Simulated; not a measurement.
As2+, 31 electrons, occupied as [Ar] 3d10 4s1 4p1 4d1 (not the ground configuration).

Calculated with a radial shooting solver on a logarithmic mesh with Libxc functionals: Dirac Kohn-Sham, HCTH/407, spin-unpolarised, spherical densities, finite nucleus; open shells fill j = l - 1/2 first; Fermi nuclear charge, rms radius 4.0968 fm.

Energy parts (hartree):
part                       energy
total                 -2260.53384
kinetic                2311.17190
electron-nucleus      -5427.22895
Hartree                 940.09576
exchange-correlation    -84.57255

Orbitals (lengths in bohr, moments of r in powers of bohr; r(max) is where P^2 peaks; r(90%) holds 90 % of the orbital's charge):
orbital  occ.  eigenvalue (hartree)       <r^4>  r(90%)   <1/r>   r(max)
1s1/2       2             -431.3622  0.00002003  0.0814   33.45  0.02975
2s1/2       2             -55.68635    0.004065   0.314   7.417   0.1702
2p1/2       2             -49.91095    0.002829   0.286   7.383   0.1342
2p3/2       4             -48.56633    0.003033   0.291   7.168   0.1372
3s1/2       2              -8.02128      0.2706   0.892   2.397   0.5217
3p1/2       2              -6.06977      0.3234   0.932   2.275   0.5150
3p3/2       4              -5.88443      0.3458   0.948   2.224   0.5235
3d3/2       4              -2.53242      0.6911    1.11   1.936   0.4739
3d5/2       6              -2.50507      0.7095    1.11   1.922   0.4767
4s1/2       1              -1.35110       19.36    2.60  0.7479    1.543
4p1/2       1              -0.94957       36.96    3.05  0.6353    1.763
4p3/2       0              -0.93334       38.98    3.09  0.6253    1.790
4d3/2       1              -0.43483       242.0    4.95  0.3978    2.658
4d5/2       0              -0.43362       244.8    4.97  0.3966    2.668

The highest occupied level is 4d3/2 at -11.832 eV. The configuration is held as typed, so some empty levels lie below it. Summed over all electrons, <r^2> = 29.86 bohr^2, which gives a Langevin (diamagnetic) susceptibility term of -23.6 x 10^-6 cm^3/mol. The electron density at the nucleus is 3.545e+04 e/bohr^3. The density falls to 0.001 e/bohr^3 at r = 4.16 bohr.

Timing: the run behind this took 0.14 s of wall time on one thread (processor not recorded).
